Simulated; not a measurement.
Reactions of C$_{2}$H$_{5}$BO, SMILES `OB1CC1`.

Program: an electronic-structure code. Geometries: PBE0-D4/def2-TZVP. ΔE: electronic, gas phase. CBS: MP2 limit from def2 TZ/QZ plus the TZ coupled-cluster correction, frozen cores. This one scheme is used for every species. Functionals use def2-TZVPP. For Br, Ga, Ti outer-core shells are correlated without core-valence functions, which leaves a few kJ/mol of doubt a bond. Scalar relativity is left out up to krypton. Each species was taken in one conformer, which may not be the lowest.

```csv
reaction,CCSD(T)/CBS(def2) (kJ/mol)
`OB1CC1` + `[F][Ti]([F])([F])[Br]` → `BrB1CC1` + `[OH][Ti]([F])([F])[F]`,60
`OB1CC1` + `[AlH2][O]C=S` → `[AlH2][O]B1CC1` + `OC=S`,-6
`OB1CC1` + `BCC1CO1` → `BB1CC1` + `OCC1CO1`,182
`OB1CC1` + `[F][Ga]([F])[Cl]` → `FB1CC1` + `[OH][Ga]([F])[Cl]`,?
```

Task: Fill in the missing values. (Best estimate.)

Result: Computed: `OB1CC1` + `[F][Ga]([F])[Cl]` → `FB1CC1` + `[OH][Ga]([F])[Cl]`: +17.4 kJ/mol.

Largest T1 diagnostic: 0.023, for `[OH][Ti]([F])([F])[F]`.

Wall-clock times of runs on species here: PBE0-D4/def2-TZVP vibrational analysis (11 runs), 22 s to 2.3 min each. They ran on 2 to 4 threads of various AMD EPYC, Arm Neoverse and Intel Xeon processors (where recorded). Some shared hosts; development build.
